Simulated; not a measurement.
Results of a calculation; reference values are marked as such.
Bh3+, configuration [Rn] 5f14 6d2 7p2 (not the ground configuration).

Code: a radial shooting solver on a logarithmic mesh with Libxc functionals. Model: scalar-relativistic Kohn-Sham, PBE, spin-polarised, spherical densities, finite nucleus; open shells are filled with parallel spins first (spin-orbit coupling, left out, can overturn this in heavy ions); Fermi nuclear charge, rms radius 5.97 fm (estimated from 0.836 A^(1/3) + 0.57 fm).

Energy parts (eV):
total: -1128647.97
kinetic: 1439475.88
electron-nucleus: -2955517.59
Hartree: 404372.72
exchange-correlation: -16978.99

Orbitals (lengths in bohr, moments of r in powers of bohr; r(max) is where P^2 peaks):
[
 {"orbital": "1s up", "occ.": "1", "eigenvalue (eV)": "-169901.3", "<r^2>": "0.0001649", "<r>": "0.01069", "r(max)": "0.005940"},
 {"orbital": "1s down", "occ.": "1", "eigenvalue (eV)": "-169901.3", "<r^2>": "0.0001649", "<r>": "0.01069", "r(max)": "0.005940"},
 {"orbital": "2s up", "occ.": "1", "eigenvalue (eV)": "-33854.17", "<r^2>": "0.002412", "<r>": "0.04483", "r(max)": "0.03748"},
 {"orbital": "2s down", "occ.": "1", "eigenvalue (eV)": "-33854.09", "<r^2>": "0.002412", "<r>": "0.04483", "r(max)": "0.03748"},
 {"orbital": "2p up", "occ.": "3", "eigenvalue (eV)": "-26248.15", "<r^2>": "0.002397", "<r>": "0.04412", "r(max)": "0.03389"},
 {"orbital": "2p down", "occ.": "3", "eigenvalue (eV)": "-26248.08", "<r^2>": "0.002397", "<r>": "0.04412", "r(max)": "0.03389"},
 {"orbital": "3s up", "occ.": "1", "eigenvalue (eV)": "-8977.148", "<r^2>": "0.01559", "<r>": "0.1165", "r(max)": "0.1077"},
 {"orbital": "3s down", "occ.": "1", "eigenvalue (eV)": "-8977.116", "<r^2>": "0.01559", "<r>": "0.1165", "r(max)": "0.1077"},
 {"orbital": "3p up", "occ.": "3", "eigenvalue (eV)": "-6932.433", "<r^2>": "0.01808", "<r>": "0.1247", "r(max)": "0.1147"},
 {"orbital": "3p down", "occ.": "3", "eigenvalue (eV)": "-6932.401", "<r^2>": "0.01808", "<r>": "0.1247", "r(max)": "0.1147"},
 {"orbital": "3d up", "occ.": "5", "eigenvalue (eV)": "-5565.630", "<r^2>": "0.01533", "<r>": "0.1146", "r(max)": "0.09467"},
 {"orbital": "3d down", "occ.": "5", "eigenvalue (eV)": "-5565.575", "<r^2>": "0.01533", "<r>": "0.1146", "r(max)": "0.09467"},
 {"orbital": "4s up", "occ.": "1", "eigenvalue (eV)": "-2517.643", "<r^2>": "0.06995", "<r>": "0.2489", "r(max)": "0.2386"},
 {"orbital": "4s down", "occ.": "1", "eigenvalue (eV)": "-2517.574", "<r^2>": "0.06995", "<r>": "0.2489", "r(max)": "0.2386"},
 {"orbital": "4p up", "occ.": "3", "eigenvalue (eV)": "-1854.497", "<r^2>": "0.08629", "<r>": "0.2757", "r(max)": "0.2632"},
 {"orbital": "4p down", "occ.": "3", "eigenvalue (eV)": "-1854.433", "<r^2>": "0.08629", "<r>": "0.2757", "r(max)": "0.2632"},
 {"orbital": "4d up", "occ.": "5", "eigenvalue (eV)": "-1333.685", "<r^2>": "0.09306", "<r>": "0.2847", "r(max)": "0.2657"},
 {"orbital": "4d down", "occ.": "5", "eigenvalue (eV)": "-1333.609", "<r^2>": "0.09305", "<r>": "0.2846", "r(max)": "0.2657"},
 {"orbital": "4f up", "occ.": "7", "eigenvalue (eV)": "-831.6463", "<r^2>": "0.08546", "<r>": "0.2720", "r(max)": "0.2251"},
 {"orbital": "4f down", "occ.": "7", "eigenvalue (eV)": "-831.5753", "<r^2>": "0.08545", "<r>": "0.2720", "r(max)": "0.2251"},
 {"orbital": "5s up", "occ.": "1", "eigenvalue (eV)": "-645.0338", "<r^2>": "0.2757", "<r>": "0.4966", "r(max)": "0.4790"},
 {"orbital": "5s down", "occ.": "1", "eigenvalue (eV)": "-644.8704", "<r^2>": "0.2757", "<r>": "0.4966", "r(max)": "0.4790"},
 {"orbital": "5p up", "occ.": "3", "eigenvalue (eV)": "-427.7184", "<r^2>": "0.3641", "<r>": "0.5696", "r(max)": "0.5430"},
 {"orbital": "5p down", "occ.": "3", "eigenvalue (eV)": "-427.5789", "<r^2>": "0.3641", "<r>": "0.5696", "r(max)": "0.5431"},
 {"orbital": "5d up", "occ.": "5", "eigenvalue (eV)": "-242.8193", "<r^2>": "0.4776", "<r>": "0.6490", "r(max)": "0.6001"},
 {"orbital": "5d down", "occ.": "5", "eigenvalue (eV)": "-242.6703", "<r^2>": "0.4771", "<r>": "0.6488", "r(max)": "0.6002"},
 {"orbital": "5f up", "occ.": "7", "eigenvalue (eV)": "-73.3936", "<r^2>": "0.8045", "<r>": "0.8269", "r(max)": "0.6858"},
 {"orbital": "5f down", "occ.": "7", "eigenvalue (eV)": "-73.0093", "<r^2>": "0.7949", "<r>": "0.8227", "r(max)": "0.6853"},
 {"orbital": "6s up", "occ.": "1", "eigenvalue (eV)": "-134.7325", "<r^2>": "1.226", "<r>": "1.049", "r(max)": "0.9751"},
 {"orbital": "6s down", "occ.": "1", "eigenvalue (eV)": "-133.9519", "<r^2>": "1.217", "<r>": "1.045", "r(max)": "0.9733"},
 {"orbital": "6p up", "occ.": "3", "eigenvalue (eV)": "-80.3474", "<r^2>": "1.908", "<r>": "1.306", "r(max)": "1.183"},
 {"orbital": "6p down", "occ.": "3", "eigenvalue (eV)": "-78.9463", "<r^2>": "1.882", "<r>": "1.298", "r(max)": "1.178"},
 {"orbital": "6d up", "occ.": "2", "eigenvalue (eV)": "-37.5358", "<r^2>": "3.749", "<r>": "1.820", "r(max)": "1.558"},
 {"orbital": "6d down", "occ.": "0", "eigenvalue (eV)": "-35.4022", "<r^2>": "3.652", "<r>": "1.797", "r(max)": "1.542"},
 {"orbital": "7p up", "occ.": "2", "eigenvalue (eV)": "-24.6827", "<r^2>": "10.12", "<r>": "3.022", "r(max)": "2.813"}
]

The highest occupied level is 7p up at -24.683 eV. The configuration is held as typed, so some empty levels lie below it. Spin moment in Bohr magnetons: 4. The spin density at the nucleus is -83.28 e/bohr^3 (1s -2.61, 2s -3.32, 3s 2.53, 4s 2.89, 5s 2.07, 6s -84.83). The density falls to 0.001 e/bohr^3 at r = 4.43 bohr.

Time and hardware: the run behind this needed 0.59 s of wall time on one thread (processor not recorded).
